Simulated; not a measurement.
Program: an electronic-structure code.

Input:

```yaml
crystal:
  lattice:
    - [0.0, 5.43, 5.43]
    - [5.43, 0.0, 5.43]
    - [5.43, 5.43, 0.0]
  atoms:
    - { symbol: Si, position: [0.00154932, 0.00285998, -0.00716045] }
    - { symbol: Si, position: [0.12759325, 0.12822576, 0.12165313] }
    - { symbol: Si, position: [0.00130061, 0.00237263, 0.50185193] }
    - { symbol: Si, position: [0.12353418, 0.12638024, 0.62423711] }
    - { symbol: Si, position: [-0.001227, 0.50059232, 0.00012294] }
    - { symbol: Si, position: [0.12757236, 0.62267087, 0.12158114] }
    - { symbol: Si, position: [0.00116669, 0.49501663, 0.50170021] }
    - { symbol: Si, position: [0.12758104, 0.62234083, 0.62795377] }
    - { symbol: Si, position: [0.49983757, -0.00110948, 0.0003857] }
    - { symbol: Si, position: [0.62102735, 0.12863131, 0.1217267] }
    - { symbol: Si, position: [0.49211862, 0.00294368, 0.50213096] }
    - { symbol: Si, position: [0.62100218, 0.12832622, 0.62809338] }
    - { symbol: Si, position: [0.4998045, 0.50091994, 0.00033753] }
    - { symbol: Si, position: [0.62485364, 0.62502118, 0.1250671] }
    - { symbol: Si, position: [0.49971224, 0.50070073, 0.49897269] }
    - { symbol: Si, position: [0.62095933, 0.62275024, 0.62803923] }
    - { symbol: Si, position: [0.87345091, 0.87645553, 0.37420743] }
basis:
  ecutwfc: 420.0
kpoints:
  mp_grid: { grid: [2, 2, 2] }
hamiltonian:
  xc: pbe
  dispersion: d3bj
  pseudopotentials: { kind: paw, paw: { folder: soft_1 } }
scf:
  occupations: { method: gaussian, width: 0.05 }
  lower_state_search: "off"
  max_iter: 59
neb:
  images: 4
  f_tol: 0.05
  max_iterations: 8
  order_check: false
  climbing: false
  final_atoms:
    - { symbol: Si, position: [-0.00011817, -0.00033943, 0.00026049] }
    - { symbol: Si, position: [0.12459247, 0.12393313, 0.12502266] }
    - { symbol: Si, position: [0.0029059, 0.00253116, 0.49731926] }
    - { symbol: Si, position: [0.12458818, 0.12398697, 0.62650261] }
    - { symbol: Si, position: [0.0029299, 0.49656028, 0.0032543] }
    - { symbol: Si, position: [0.12393319, 0.6260675, 0.12507768] }
    - { symbol: Si, position: [0.00285696, 0.49661849, 0.49739153] }
    - { symbol: Si, position: [0.13151269, 0.62245077, 0.623081] }
    - { symbol: Si, position: [0.49707789, 0.00236926, 0.00309113] }
    - { symbol: Si, position: [0.62620442, 0.1234711, 0.12521048] }
    - { symbol: Si, position: [0.49707152, 0.00236417, 0.49753148] }
    - { symbol: Si, position: [0.62293548, 0.13102759, 0.62304416] }
    - { symbol: Si, position: [0.49635562, 0.49604935, 0.00382105] }
    - { symbol: Si, position: [0.62269388, 0.62214057, 0.13156394] }
    - { symbol: Si, position: [0.50010448, 0.49962157, 0.50013289] }
    - { symbol: Si, position: [0.62262536, 0.62215234, 0.62365691] }
    - { symbol: Si, position: [0.75001785, 0.74931111, 0.75036045] }
  optimiser: cg
```

Run as:

```bash
$ dft run input.yaml --threads 1 --pin off --max-ram 3072MiB --backend cpu --events-out ev --progress --plain --runs-dir out
```

Question: What happens when this is run?

Answer: The program refused the input.

```
Error: YAML parse error: error: line 60 column 14: unknown variant `cg`, expected one of quadratic_models, fire, lbfgs
  --> <input>:60:14
   |
58 |     - { symbol: Si, position: [0.62262536, 0.62215234, 0.62365691] }
59 |     - { symbol: Si, position: [0.75001785, 0.74931111, 0.75036045] }
60 |   optimiser: cg
   |              ^ unknown variant `cg`, expected one of quadratic_models, fire, lbfgs
61 | checkpoint: { write: ck, compress: false, write_wavefunctions: false, write_ev…
```

Timing: the PBE-D3(BJ) path search behind this (17 atoms in its input) lasted 0.02 s of wall time on one thread of AMD EPYC 9R45 (Zen 5). The host was shared, so the time is rough. The program was a development build.
